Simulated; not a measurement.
The numbers below are computed, except where a source is named.
The neptunium ion Np4+, configuration [Xe] 4f14 5d10 5f3 6p6 6d2 (not the ground configuration). Level of theory: scalar-relativistic Kohn-Sham, HCTH/407, spin-polarised, spherical densities, finite nucleus; open shells are filled with parallel spins first (spin-orbit coupling, left out, can overturn this in heavy ions); Fermi nuclear charge, rms radius 5.7436 fm (a radial shooting solver on a logarithmic mesh with Libxc functionals).

Radial electron density D(r) = 4 pi r^2 rho(r):

r (bohr)  D(r) (e/bohr)  spin D(r)
0.002103          56.50  -0.000301
0.002448          66.18  -0.000347
0.002827          76.11  -0.000393
0.003291          87.15  -0.000440
0.003831          98.38  -0.000486
0.00446           109.2  -0.000526
0.005192          119.1  -0.000558
0.006044          127.1  -0.000581
0.007037          132.5  -0.000597
0.008126          134.7  -0.000612
0.009461          133.8  -0.000640
0.01101           130.1  -0.000697
0.01282           124.7  -0.000805
0.01493           120.0  -0.000968
0.01738           118.3   -0.00115
0.02023           122.3   -0.00124
0.02336           132.3  -0.000984
0.0272            148.3   0.000105
0.03166           166.1    0.00276
0.03686           179.6    0.00791
0.04291           183.2     0.0165
0.04996           175.2     0.0292
0.05816           160.1     0.0460
0.06716           147.9     0.0653
0.07819           146.5     0.0894
0.09102           158.3      0.120
0.106             173.2      0.166
0.1234            175.4      0.243
0.1436            157.2      0.366
0.1672            128.6      0.537
0.1931            110.5      0.710
0.2248            112.1      0.830
0.2617            124.7      0.790
0.3046            126.5      0.549
0.3546            106.9      0.204
0.4129            76.30    -0.0127
0.4806            52.74      0.153
0.5551            43.45      0.740
0.6462            40.95       1.63
0.7523            36.64       2.45
0.8758            28.15       2.90
1.02              19.28       2.95
1.187             13.41       2.78
1.382             10.44       2.59
1.596             8.556       2.39
1.858             6.342       2.08
2.163             3.977       1.60
2.518             2.063       1.03
2.931            0.8884      0.515
3.412            0.3093      0.206
3.972           0.08515     0.0692
4.588           0.02087     0.0193
5.341          0.003580    0.00349
6.218         0.0004078   0.000405

D(r) has 4 maxima, at r = 0.00839, 0.0416, 0.117, 0.288 bohr, and minima at 0.0170, 0.0733, 0.206 bohr, inside which lie 1.83, 10.80, 30.20 electrons.

Cost: the run behind this took 0.35 s (wall time) on one thread (processor not recorded).
